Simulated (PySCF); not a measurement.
Isomers of C7H8. Theory: TDDFT wB97X-D/def2-SVPD, vertical, gas phase, core orbitals frozen in the response in PySCF. Geometries: PBE0-D3(BJ)/def2-SVP; one conformer of each isolated species. Triplets are in the Tamm–Dancoff approximation.

A. `C1[C@H]2[C@@H]3[C@H]2[C@@H]2[C@H]1[C@H]32`
B. `C#CC(=C)CC=C`
C. `Cc1ccccc1`

Lowest singlet levels (six at most, fewer where fewer were computed) with oscillator strengths:

1. 223 nm (f 0.001); 218 nm (f 0.235); 197 nm (f 0.000); 191 nm (f 0.038); 176 nm (f 0.021); 171 nm (f 0.054); T1 3.54 eV
2. 229 nm (f 0.002); 203 nm (f 0.018); 177 nm (f 0.503); 176 nm (f 0.740); 171 nm (f 0.002); 166 nm (f 0.000); T1 4.16 eV
3. 184 nm (f 0.000); 177 nm (f 0.000); 166 nm (f 0.000); 161 nm (f 0.004); 156 nm (f 0.000); 153 nm (f 0.000); T1 6.42 eV

Question: Which spectrum belongs to which structure?

Answer: 1 = B, 2 = C, 3 = A.
- A: S1 at 6.75 eV, HOMO→LUMO (93%); Löwdin shares by element: HOMO carbon 75% or more (atoms not listed hold the other 25%); LUMO carbon 31% or more (atoms not listed hold the other 69%); HOMO -8.29 and LUMO 2.53 eV; point group C2v, 5 of its 6 listed states under f = 0.0005.
- B: S1 at 5.56 eV, HOMO-2→LUMO (76%), HOMO-1→LUMO (16%); Löwdin shares by element: HOMO carbon 88% or more; LUMO carbon 77% or more (atoms not listed hold the other 23%); HOMO -8.85 and LUMO 0.82 eV.
- C: S1 at 5.40 eV, HOMO→LUMO (45%), HOMO-1→LUMO+1 (28%), HOMO→LUMO+1 (14%); Löwdin shares by element: HOMO carbon 67% or more (atoms not listed hold the other 33%); LUMO carbon 65% or more (atoms not listed hold the other 35%); HOMO -8.72 and LUMO 1.49 eV.

Run times: 3 timed runs behind this (TDDFT wB97X-D/def2-SVPD; inputs of 15 atoms) needed 48 s to 3.3 min of wall time each, on one thread of Arm Neoverse V1 (where recorded). Some hosts were shared, so the times are rough.
